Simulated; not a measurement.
All-electron atom: Ac44+ in [Kr] 4d9 (the NIST ground configuration).

Method: Dirac Kohn-Sham, PBE, spin-unpolarised, spherical densities, point nucleus; open shells are shared between the two j in proportion to 2j + 1; computed with a radial shooting solver on a logarithmic mesh with Libxc functionals.

Energy parts (eV):
part                       energy
total                  -668014.08
kinetic                 812481.21
electron-nucleus      -1622386.99
Hartree                 151927.01
exchange-correlation    -10035.30

Orbitals (lengths in bohr, moments of r in powers of bohr):
orbital,occ.,eigenvalue (eV),<r^4>
1s1/2,2,-108878.6,2.327e-07
2s1/2,2,-21700.89,0.00003213
2p1/2,2,-20970.46,0.00001858
2p3/2,4,-17719.56,0.00003334
3s1/2,2,-6876.579,0.001109
3p1/2,2,-6551.126,0.0009446
3p3/2,4,-5796.300,0.001426
3d3/2,4,-5283.476,0.0009033
3d5/2,6,-5127.599,0.001017
4s1/2,2,-2983.230,0.01778
4p1/2,2,-2838.726,0.01751
4p3/2,4,-2606.016,0.02406
4d3/2,3.6,-2380.366,0.02240
4d5/2,5.4,-2333.149,0.02433

The highest occupied level is 4d5/2 at -2333.1 eV. For comparison, the ionisation energy in NIST's Atomic Spectra Database is 2362 eV (theoretical). In exact Kohn-Sham theory the highest level is minus the ionisation energy, but local and semilocal functionals leave it too shallow, through self-interaction and a potential that decays too fast; potentials with the right tail come closer. The density falls to 0.001 e/bohr^3 at r = 0.94 bohr. Summed over all electrons, <r^2> = 2.602 bohr^2, which gives a Langevin (diamagnetic) susceptibility term of -2.06 x 10^-6 cm^3/mol.

Beside tabulated values, note that spin-unpolarised runs miss the spin-polarisation part of the exchange energy of open shells.

The run behind this took 0.1 s (wall time) on one thread (processor not recorded).
